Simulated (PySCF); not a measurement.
## CH8O3Si2

CH8O3Si2 is a small molecule, neutral, singlet. The structure, one conformer, was relaxed in the gas phase by PBE0-D3(BJ)/def2-SVP. No frequency run checks that it is a minimum.

SMILES: O[Si](O)(O)C[SiH3]

```xyz
14

Si    0.686    0.178   -0.731
C    -1.028    0.464   -0.080
Si   -1.360   -0.348    1.582
O     0.496   -0.391   -2.275
O     1.606    1.553   -0.710
O     1.568   -0.879    0.210
H    -1.756    0.090   -0.819
H    -1.185    1.551    0.011
H    -2.770   -0.117    2.024
H    -1.151   -1.828    1.483
H    -0.443    0.185    2.633
H     1.295   -0.425   -2.809
H     2.422    1.474   -0.206
H     1.250   -1.784    0.281
```
(Å; atoms numbered from 1)

Shieldings: GIAO PBE0/pcSseg-1. Shifts are against computed references at the same level: C TMS (σ 184.4 ppm), H TMS (σ 31.27 ppm), Si TMS (σ 352.0 ppm). Core levels by delta-SCF with SCAN, pcX-2 on the ionised atom and pcseg-1 elsewhere, spin-free X2C (2p3/2 is the spin-free 2p value less a third of a first-order spin-orbit splitting); from the vacuum level, for chosen atoms.

Task: Give the shieldings and core levels atom by atom.

Result: 
```json
{"atoms": "Si1", "bonded to": "1 C + 3 O", "σ (ppm)": "380.1", "δ (ppm)": "-28.1", "core level (eV)": "2p3/2 107.95"}
{"atoms": "C2", "bonded to": "2 Si + 2 H", "σ (ppm)": "195.8", "δ (ppm)": "-11.4", "core level (eV)": "1s 289.98"}
{"atoms": "Si3", "bonded to": "1 C + 3 H", "σ (ppm)": "420.5", "δ (ppm)": "-68.5", "core level (eV)": "-"}
{"atoms": "O4", "bonded to": "1 Si + 1 H", "σ (ppm)": "260.7", "δ (ppm)": "-", "core level (eV)": "1s 538.62"}
{"atoms": "O5", "bonded to": "1 Si + 1 H", "σ (ppm)": "279.5", "δ (ppm)": "-", "core level (eV)": "1s 538.64"}
{"atoms": "O6", "bonded to": "1 Si + 1 H", "σ (ppm)": "270.2", "δ (ppm)": "-", "core level (eV)": "1s 538.63"}
{"atoms": "H7", "bonded to": "1 C", "σ (ppm)": "31.22", "δ (ppm)": "0.05", "core level (eV)": "-"}
{"atoms": "H8", "bonded to": "1 C", "σ (ppm)": "31.17", "δ (ppm)": "0.10", "core level (eV)": "-"}
{"atoms": "H9 H10 H11", "bonded to": "1 Si", "σ (ppm)": "27.41", "δ (ppm)": "3.86", "core level (eV)": "-"}
{"atoms": "H12", "bonded to": "1 O", "σ (ppm)": "29.47", "δ (ppm)": "1.80", "core level (eV)": "-"}
{"atoms": "H13", "bonded to": "1 O", "σ (ppm)": "29.48", "δ (ppm)": "1.79", "core level (eV)": "-"}
{"atoms": "H14", "bonded to": "1 O", "σ (ppm)": "29.69", "δ (ppm)": "1.58", "core level (eV)": "-"}
```

Values are those of this one static structure, with the three H of a rotating XH3 group averaged; atoms that internal rotation interchanges would show their mean in an NMR spectrum.

Task: By CAM-B3LYP/def2-SVPD (TDDFT singlets, Tamm-Dancoff triplets, ionisation by delta-SCF), where does absorption start, and what does vertical ionisation take?

Result: The lowest singlet lies at 7.72 eV (f 0.024), the strongest of the first 6 at 7.96 eV (f 0.068), the lowest triplet at 7.44 eV; vertical ionisation takes 10.94 eV.

Time and hardware: 3 timed runs behind this (inputs of 14 atoms) needed 16 s to 3.4 min of wall time each, on one thread of Intel Xeon Platinum 8488C. For example: PBE0/pcSseg-1 NMR shielding, 16 s; TDDFT CAM-B3LYP/def2-SVPD, 3.4 min. This isn't a like-for-like benchmark. The hosts were shared with other jobs.
